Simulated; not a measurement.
Th, 90 electrons, occupied as [Rn] 6d2 7s2 (the NIST ground configuration).

Calculated with a radial shooting solver on a logarithmic mesh with Libxc functionals: scalar-relativistic Kohn-Sham, PBEsol, spin-unpolarised, spherical densities, point nucleus; hard spherical wall at 20 bohr.

Energy parts (eV):
total: -719497.60
kinetic: 839611.33
electron-nucleus: -1815620.53
Hartree: 268672.78
exchange-correlation: -12161.18

Orbitals (lengths in bohr, moments of r in powers of bohr; <r^-3> diverges for s and p1/2):
| orbital | occ. | eigenvalue (eV) | <1/r> | <r> | <r^4> | <r^-3> |
|---|---|---|---|---|---|---|
| 1s | 2 | -110028.0 | 118.3 | 0.01409 | 2.194e-07 | - |
| 2s | 2 | -20403.09 | 27.84 | 0.05919 | 0.00003040 | - |
| 2p | 6 | -17067.45 | 23.48 | 0.05487 | 0.00002716 | 43300 |
| 3s | 2 | -5113.489 | 10.28 | 0.1527 | 0.001075 | - |
| 3p | 6 | -4182.710 | 9.042 | 0.1565 | 0.001265 | 10410 |
| 3d | 10 | -3349.877 | 8.412 | 0.1422 | 0.0009746 | 1179 |
| 4s | 2 | -1285.286 | 4.474 | 0.3317 | 0.02205 | - |
| 4p | 6 | -981.1080 | 3.952 | 0.3566 | 0.03042 | 2704 |
| 4d | 10 | -666.4272 | 3.569 | 0.3708 | 0.03865 | 277.6 |
| 4f | 14 | -329.4331 | 3.221 | 0.3703 | 0.04687 | 61.16 |
| 5s | 2 | -283.2332 | 1.997 | 0.6970 | 0.4138 | - |
| 5p | 6 | -190.4905 | 1.725 | 0.7849 | 0.6836 | 620.2 |
| 5d | 10 | -90.8694 | 1.421 | 0.9289 | 1.456 | 51.04 |
| 6s | 2 | -45.9560 | 0.8579 | 1.533 | 9.838 | - |
| 6p | 6 | -23.3492 | 0.6884 | 1.877 | 23.39 | 103.4 |
| 6d | 2 | -3.1028 | 0.4112 | 3.144 | 253.2 | 3.906 |
| 7s | 2 | -4.4477 | 0.3101 | 4.045 | 519.2 | - |
| 7p | 0 | -1.2278 | 0.2114 | 5.887 | 2570 | 7.905 |
| 7d | 0 | 0.6803 | 0.1053 | 11.29 | 24240 | 0.2058 |

The highest occupied level is 6d at -3.103 eV. Summed over all electrons, <r^2> = 109.7 bohr^2, which gives a Langevin (diamagnetic) susceptibility term of -86.9 x 10^-6 cm^3/mol. The density falls to 0.001 e/bohr^3 at r = 5.46 bohr. The pressure on the wall is 3.58e-07 GPa.

The calculation behind this took 0.18 s of wall time on one thread (processor not recorded).
